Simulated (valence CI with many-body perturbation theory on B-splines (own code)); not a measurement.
Questions on Fm LXIX

Method: relativistic CI+MBPT: four valence electrons over a frozen Dirac-Fock core [Ar] 3d10, a basis of 11 s, 11 p, 9 d, 7 f, 5 g, 2 h, 1 i functions for each j, with the one-electron correlation potential Σ1, the two-electron term Σ2, the three-electron term Σ3, Breit, model QED; selected CI, second order for the rest (own B-spline code, finite nucleus).

The last digits are not significant, and no measured levels were compared; by estimate large intervals hold to a few tenths of a per cent, small ones and those within an open d or f shell to about a per cent.

Levels are named by their leading jj configuration (3d3/2^4 stands for four electrons in 3d with j = 3/2), which in mixed levels can hold well under half, so a name can repeat and another be missing.

Rates and lifetimes use the calculated energies. Strong lines usually hold to 10 to 20 %, long lifetimes can be off by a factor of two.

Task: What is the ground level?

Result: (4s^2 4p1/2^2) J=0, composition 68 % 4s²4p² ³P + 32 % 4s²4p² ¹S.

Task: Name the longest-lived excited levels whose lifetime is computed, and their main decay.

Result: (4s^2 4p1/2 4p3/2) J=2 at 494.3 eV lives 10.4 ns, mostly by E2 to (4s^2 4p1/2^2) J=0; (4s^2 4p1/2 4p3/2) J=1 at 488.0 eV lives 1.48 ns, mostly by M1 to (4s^2 4p1/2^2) J=0.

Task: What is the ionisation energy?

Result: 5420.3 eV; NIST lists 5420 ± 50 eV (theoretical).

Task: What are the static dipole polarisabilities of the lowest levels?

Result: (4s^2 4p1/2^2) J=0 0.00447 bohr³, of which the core gives 0.000465.

Task: How well does LS coupling describe the low levels?

Result: Among the lowest 20 levels the leading LS term, summed over configurations, holds 54 % on average. For single configurations the figures are 53 % in LS and 99 % in jj coupling. Terms mix most in the J = 2 level at 1031.2 eV, where the leading one holds 26 %.

Time and hardware: the run behind this took 3.5 min (wall time) on one thread of Arm Neoverse V1. The host was shared with other jobs, which can slow a run.
